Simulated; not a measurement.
## Molecular dynamics of C$_{2}$H$_{11}$AlSi

The input (input.yaml):

```yaml
crystal:
  periodic: [false, false, false]
  atoms:
    - { symbol: Al, position_ang: [-0.0592, -0.4641, -0.0897] }
    - { symbol: Si, position_ang: [0.3501, 2.1983, 0.2044] }
    - { symbol: C, position_ang: [-1.9128, -0.7703, 0.5511] }
    - { symbol: C, position_ang: [1.3851, -1.8176, -0.188] }
    - { symbol: H, position_ang: [0.4073, 0.8938, -1.1464] }
    - { symbol: H, position_ang: [0.4574, 0.2532, -1.8911] }
    - { symbol: H, position_ang: [0.0625, 2.4913, 1.6257] }
    - { symbol: H, position_ang: [1.6776, 2.8149, 0.0188] }
    - { symbol: H, position_ang: [-0.5436, 3.1409, -0.5084] }
    - { symbol: H, position_ang: [-2.1155, -1.815, 0.8221] }
    - { symbol: H, position_ang: [-2.655, -0.4871, -0.2042] }
    - { symbol: H, position_ang: [-2.1309, -0.1571, 1.4335] }
    - { symbol: H, position_ang: [1.2957, -2.4777, -1.0572] }
    - { symbol: H, position_ang: [2.3649, -1.3334, -0.2621] }
    - { symbol: H, position_ang: [1.4162, -2.4701, 0.6915] }
magnetization:
  spin_polarized: true
basis:
  gaussian: { orbitals: "6-31G" }
hamiltonian:
  xc: pbe
md:
  timestep: 0.5
  n_steps: 150
  ensemble: nve
  temperature: 100.0
  initial_velocities: maxwell_boltzmann
  seed: 309472
```

Run as:

```bash
$ dft run input.yaml --threads 1 --pin off --max-ram 2048MiB --backend cpu --events-out ev --progress --plain --runs-dir out
```

It starts from a rough guess of a transition structure, not a stationary point.

Output, in part (one step line in 3, the closing report, with atoms numbered from 0):

```
md step     0: t =     0.00 fs  T =   100.0 K  F+E_penalty+E_count = -16712.15298234 eV  E_kin = 0.168038 eV  conserved = -16711.98494434 eV  (26 SCF iters)
md step     3: t =     1.50 fs  T =   149.6 K  F+E_penalty+E_count = -16712.23655807 eV  E_kin = 0.251366 eV  conserved = -16711.98519163 eV  (25 SCF iters)
md step     6: t =     3.00 fs  T =   225.2 K  F+E_penalty+E_count = -16712.36414286 eV  E_kin = 0.378374 eV  conserved = -16711.98576836 eV  (25 SCF iters)
md step     9: t =     4.50 fs  T =   278.9 K  F+E_penalty+E_count = -16712.45534750 eV  E_kin = 0.468685 eV  conserved = -16711.98666289 eV  (25 SCF iters)
md step    12: t =     6.00 fs  T =   287.2 K  F+E_penalty+E_count = -16712.46690453 eV  E_kin = 0.482666 eV  conserved = -16711.98423845 eV  (25 SCF iters)
md step    15: t =     7.50 fs  T =   389.4 K  F+E_penalty+E_count = -16712.64037868 eV  E_kin = 0.654310 eV  conserved = -16711.98606868 eV  (25 SCF iters)
md step    18: t =     9.00 fs  T =   496.3 K  F+E_penalty+E_count = -16712.82040522 eV  E_kin = 0.833941 eV  conserved = -16711.98646402 eV  (25 SCF iters)
md step    21: t =    10.50 fs  T =   551.2 K  F+E_penalty+E_count = -16712.91156076 eV  E_kin = 0.926260 eV  conserved = -16711.98530088 eV  (24 SCF iters)
md step    24: t =    12.00 fs  T =   630.3 K  F+E_penalty+E_count = -16713.04491552 eV  E_kin = 1.059226 eV  conserved = -16711.98568960 eV  (25 SCF iters)
md step    27: t =    13.50 fs  T =   694.2 K  F+E_penalty+E_count = -16713.15469032 eV  E_kin = 1.166556 eV  conserved = -16711.98813404 eV  (24 SCF iters)
md step    30: t =    15.00 fs  T =   665.5 K  F+E_penalty+E_count = -16713.10148390 eV  E_kin = 1.118301 eV  conserved = -16711.98318257 eV  (25 SCF iters)
md step    33: t =    16.50 fs  T =   767.6 K  F+E_penalty+E_count = -16713.27829204 eV  E_kin = 1.289941 eV  conserved = -16711.98835098 eV  (25 SCF iters)
md step    36: t =    18.00 fs  T =   778.6 K  F+E_penalty+E_count = -16713.29403605 eV  E_kin = 1.308276 eV  conserved = -16711.98576034 eV  (26 SCF iters)
md step    39: t =    19.50 fs  T =   778.7 K  F+E_penalty+E_count = -16713.29320178 eV  E_kin = 1.308435 eV  conserved = -16711.98476726 eV  (24 SCF iters)
md step    42: t =    21.00 fs  T =   833.4 K  F+E_penalty+E_count = -16713.38860874 eV  E_kin = 1.400490 eV  conserved = -16711.98811871 eV  (27 SCF iters)
md step    45: t =    22.50 fs  T =   764.3 K  F+E_penalty+E_count = -16713.26861980 eV  E_kin = 1.284307 eV  conserved = -16711.98431297 eV  (25 SCF iters)
md step    48: t =    24.00 fs  T =   789.8 K  F+E_penalty+E_count = -16713.31433488 eV  E_kin = 1.327124 eV  conserved = -16711.98721049 eV  (24 SCF iters)
md step    51: t =    25.50 fs  T =   806.4 K  F+E_penalty+E_count = -16713.34143833 eV  E_kin = 1.355035 eV  conserved = -16711.98640371 eV  (25 SCF iters)
md step    54: t =    27.00 fs  T =   776.8 K  F+E_penalty+E_count = -16713.28995148 eV  E_kin = 1.305329 eV  conserved = -16711.98462267 eV  (24 SCF iters)
md step    57: t =    28.50 fs  T =   816.3 K  F+E_penalty+E_count = -16713.35906698 eV  E_kin = 1.371655 eV  conserved = -16711.98741152 eV  (25 SCF iters)
md step    60: t =    30.00 fs  T =   759.0 K  F+E_penalty+E_count = -16713.26105229 eV  E_kin = 1.275351 eV  conserved = -16711.98570103 eV  (25 SCF iters)
md step    63: t =    31.50 fs  T =   754.6 K  F+E_penalty+E_count = -16713.25403948 eV  E_kin = 1.268005 eV  conserved = -16711.98603445 eV  (26 SCF iters)
md step    66: t =    33.00 fs  T =   791.1 K  F+E_penalty+E_count = -16713.31653251 eV  E_kin = 1.329312 eV  conserved = -16711.98722075 eV  (25 SCF iters)
md step    69: t =    34.50 fs  T =   742.6 K  F+E_penalty+E_count = -16713.23227492 eV  E_kin = 1.247856 eV  conserved = -16711.98441862 eV  (26 SCF iters)
md step    72: t =    36.00 fs  T =   778.7 K  F+E_penalty+E_count = -16713.29511605 eV  E_kin = 1.308437 eV  conserved = -16711.98667929 eV  (26 SCF iters)
md step    75: t =    37.50 fs  T =   751.2 K  F+E_penalty+E_count = -16713.24957028 eV  E_kin = 1.262237 eV  conserved = -16711.98733337 eV  (24 SCF iters)
md step    78: t =    39.00 fs  T =   701.9 K  F+E_penalty+E_count = -16713.16400060 eV  E_kin = 1.179382 eV  conserved = -16711.98461846 eV  (24 SCF iters)
md step    81: t =    40.50 fs  T =   742.6 K  F+E_penalty+E_count = -16713.23518656 eV  E_kin = 1.247819 eV  conserved = -16711.98736717 eV  (25 SCF iters)
md step    84: t =    42.00 fs  T =   708.5 K  F+E_penalty+E_count = -16713.17476172 eV  E_kin = 1.190471 eV  conserved = -16711.98429114 eV  (26 SCF iters)
md step    87: t =    43.50 fs  T =   766.2 K  F+E_penalty+E_count = -16713.27375750 eV  E_kin = 1.287446 eV  conserved = -16711.98631197 eV  (27 SCF iters)
md step    90: t =    45.00 fs  T =   777.2 K  F+E_penalty+E_count = -16713.29428753 eV  E_kin = 1.305921 eV  conserved = -16711.98836610 eV  (26 SCF iters)
md step    93: t =    46.50 fs  T =   712.4 K  F+E_penalty+E_count = -16713.18049194 eV  E_kin = 1.197147 eV  conserved = -16711.98334498 eV  (22 SCF iters)
md step    96: t =    48.00 fs  T =   779.3 K  F+E_penalty+E_count = -16713.29765669 eV  E_kin = 1.309499 eV  conserved = -16711.98815750 eV  (23 SCF iters)
md step    99: t =    49.50 fs  T =   744.4 K  F+E_penalty+E_count = -16713.23559599 eV  E_kin = 1.250868 eV  conserved = -16711.98472827 eV  (25 SCF iters)
md step   102: t =    51.00 fs  T =   772.5 K  F+E_penalty+E_count = -16713.28353220 eV  E_kin = 1.298014 eV  conserved = -16711.98551808 eV  (26 SCF iters)
md step   105: t =    52.50 fs  T =   805.2 K  F+E_penalty+E_count = -16713.34172600 eV  E_kin = 1.353076 eV  conserved = -16711.98864987 eV  (25 SCF iters)
md step   108: t =    54.00 fs  T =   738.0 K  F+E_penalty+E_count = -16713.22306788 eV  E_kin = 1.240108 eV  conserved = -16711.98296019 eV  (23 SCF iters)
md step   111: t =    55.50 fs  T =   801.0 K  F+E_penalty+E_count = -16713.33441833 eV  E_kin = 1.345945 eV  conserved = -16711.98847323 eV  (24 SCF iters)
md step   114: t =    57.00 fs  T =   763.2 K  F+E_penalty+E_count = -16713.26709179 eV  E_kin = 1.282460 eV  conserved = -16711.98463134 eV  (24 SCF iters)
md step   117: t =    58.50 fs  T =   791.9 K  F+E_penalty+E_count = -16713.31570461 eV  E_kin = 1.330640 eV  conserved = -16711.98506495 eV  (24 SCF iters)
md step   120: t =    60.00 fs  T =   855.6 K  F+E_penalty+E_count = -16713.42683720 eV  E_kin = 1.437690 eV  conserved = -16711.98914756 eV  (23 SCF iters)
md step   123: t =    61.50 fs  T =   769.0 K  F+E_penalty+E_count = -16713.27528188 eV  E_kin = 1.292188 eV  conserved = -16711.98309415 eV  (25 SCF iters)
md step   126: t =    63.00 fs  T =   802.9 K  F+E_penalty+E_count = -16713.33742568 eV  E_kin = 1.349174 eV  conserved = -16711.98825216 eV  (25 SCF iters)
md step   129: t =    64.50 fs  T =   768.5 K  F+E_penalty+E_count = -16713.27649039 eV  E_kin = 1.291383 eV  conserved = -16711.98510748 eV  (26 SCF iters)
md step   132: t =    66.00 fs  T =   771.7 K  F+E_penalty+E_count = -16713.28151138 eV  E_kin = 1.296723 eV  conserved = -16711.98478805 eV  (26 SCF iters)
md step   135: t =    67.50 fs  T =   834.4 K  F+E_penalty+E_count = -16713.39060028 eV  E_kin = 1.402039 eV  conserved = -16711.98856131 eV  (24 SCF iters)
md step   138: t =    69.00 fs  T =   764.3 K  F+E_penalty+E_count = -16713.26800760 eV  E_kin = 1.284331 eV  conserved = -16711.98367700 eV  (26 SCF iters)
md step   141: t =    70.50 fs  T =   797.9 K  F+E_penalty+E_count = -16713.32908108 eV  E_kin = 1.340835 eV  conserved = -16711.98824587 eV  (25 SCF iters)
md step   144: t =    72.00 fs  T =   765.9 K  F+E_penalty+E_count = -16713.27269244 eV  E_kin = 1.287055 eV  conserved = -16711.98563719 eV  (25 SCF iters)
md step   147: t =    73.50 fs  T =   736.0 K  F+E_penalty+E_count = -16713.22084006 eV  E_kin = 1.236733 eV  conserved = -16711.98410716 eV  (23 SCF iters)
md step   150: t =    75.00 fs  T =   811.7 K  F+E_penalty+E_count = -16713.35200543 eV  E_kin = 1.364007 eV  conserved = -16711.98799863 eV  (27 SCF iters)
Total energy: -16713.35205913 eV, -614.2043594560 hartree
Atom 0 at    -0.060956    -0.323445     0.344966 Å, force     0.279128    -0.158280    -0.928252 eV/Å
Atom 1 at     0.423668     2.161432     0.393135 Å, force    -0.501827     0.366875     0.786029 eV/Å
Atom 2 at    -1.977251    -0.847699     0.284541 Å, force    -0.390330     0.573293     0.541378 eV/Å
Atom 3 at     1.393797    -1.608861    -0.249924 Å, force     0.334882     0.017481     0.724854 eV/Å
Atom 4 at    -0.051781    -1.565719    -7.613847 Å, force    -0.302447    -0.486911     0.392791 eV/Å
Atom 5 at    -0.387683    -2.106703    -7.178008 Å, force     0.302421     0.486877    -0.392740 eV/Å
Atom 6 at     0.132353     2.614220     1.868550 Å, force     0.086343    -0.138565    -0.476941 eV/Å
Atom 7 at     1.831624     2.688361     0.181028 Å, force     0.065929    -0.136922    -0.138126 eV/Å
Atom 8 at    -0.515679     3.110754    -0.407647 Å, force     0.273813    -0.452866     0.125214 eV/Å
Atom 9 at    -2.209498    -1.863044     0.640413 Å, force     0.088256    -0.119259    -0.113495 eV/Å
Atom 10 at    -2.427549    -0.690214    -0.711564 Å, force     0.263545    -0.231952    -0.286456 eV/Å
Atom 11 at    -2.555156    -0.137860     0.910333 Å, force     0.007874    -0.083686     0.209845 eV/Å
Atom 12 at     0.977487    -2.452825    -0.842946 Å, force     0.051285     0.246282     0.155347 eV/Å
Atom 13 at     2.072019    -0.997523    -0.883104 Å, force    -0.011978    -0.239326    -0.000061 eV/Å
Atom 14 at     2.032041    -2.048511     0.579656 Å, force    -0.546896     0.356960    -0.599388 eV/Å
Dipole moment:    -0.067748    -0.371078     0.025679 e Å
```

All steps were run. The conserved energy stayed within 0.28 meV per atom of its start (net change -0.2 meV per atom), so the integration is sound. The system heated up, since it started high on the potential surface and ran downhill. A run of 0.075 ps of so small a system gives no equilibrium averages. The orbitals stay closed-shell, which can raise the energy where a bond breaks towards radicals; this wasn't checked here. Limits of this set-up: no polarisation functions.

The step under study would form Al1–H6, Si2–H5 and break Al1–Si2, H5–H6. These pairs go: Al1–H6 2.01 → 7.74 Å, Si2–H5 1.88 → 8.84 Å, Al1–Si2 2.71 → 2.53 Å, H5–H6 0.98 → 0.77 Å. In the last frame they stand as before the step (other bonds may differ from the relaxed reactants and products). Also parted: Al1–H5 1.78 → 8.06 Å. It ends as C2H9AlSi + H2. Pairs count as bonded within 1.25 times the sum of covalent radii (0.12 Å more for H–H).

Last frame:

```xyz
15
Properties=species:S:1:pos:R:3
Al -0.061 -0.323 0.345
Si 0.424 2.161 0.393
C -1.977 -0.848 0.284
C 1.394 -1.609 -0.250
H -0.052 -1.566 -7.614
H -0.388 -2.107 -7.178
H 0.132 2.614 1.869
H 1.832 2.688 0.181
H -0.516 3.111 -0.408
H -2.209 -1.863 0.640
H -2.428 -0.690 -0.712
H -2.555 -0.138 0.910
H 0.978 -2.453 -0.843
H 2.072 -0.998 -0.883
H 2.032 -2.049 0.580
```

Run time: 9.6 min on 1 thread of Intel(R) Xeon(R) Platinum 8488C (Sapphire Rapids), on a shared host, peak memory 0.17 GiB.
